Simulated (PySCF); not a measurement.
## Finite-field polarisability of Mg²⁺ (magnesium, charge +2)

[Ne], closed-shell 1S. Computed with PySCF 2.14 in aug-cc-pCVTZ-DK (8s7p5d3f, 75 functions), with scalar relativity by spin-free X2C-1e. Frozen: 1s2. Energy changes in a uniform field (μhartree):

```csv
axis,F (au),HF,MP2,CCSD,CCSD(T)
x,0.022,-101.135,-104.824,-104.291,-104.515
x,0.044,-404.617,-419.389,-417.255,-418.152
```

**Question.** Derive α along x at CCSD(T) from the two fields.

**Answer.** With ΔE = −αF²/2 − γF⁴/24, α = −(16 ΔE(F) − ΔE(2F))/(6F²) = 0.4318 bohr³.

**Question.** And the mean polarisability at each level?

**Answer.** HF 0.4179, MP2 0.4331, CCSD 0.4309, CCSD(T) 0.4318 bohr³.
